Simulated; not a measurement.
Input:

Input:
```yaml
crystal:
  periodic: [false, false, false]
  atoms:
    - {symbol: C, position_ang: [-1.89250856, -0.24898190, 0.15829436]}
    - {symbol: C, position_ang: [-0.77498054, -1.02860056, 0.19296365]}
    - {symbol: C, position_ang: [0.59694303, -0.69797606, 0.05745118]}
    - {symbol: C, position_ang: [1.07104325, 0.59258622, -0.15204584]}
    - {symbol: N, position_ang: [1.47413724, 1.67735991, -0.32843774]}
    - {symbol: H, position_ang: [-1.83610857, 0.82274702, 0.00639728]}
    - {symbol: H, position_ang: [-2.87552666, -0.68570982, 0.28302589]}
    - {symbol: H, position_ang: [-0.94699913, -2.09498305, 0.35168856]}
    - {symbol: H, position_ang: [1.33669064, -1.48573980, 0.11797233]}
basis:
  gaussian:
    orbitals: def2-TZVP
hamiltonian:
  xc: {name: PBE0}
total_charge: -1
```

Predict the final energy.

-209.38744 Eh (PBE0/def2-TZVP). The basis has 179 functions.

It need not be the lowest isomer of its formula. Whether it binds its extra electron was not tested at this geometry.
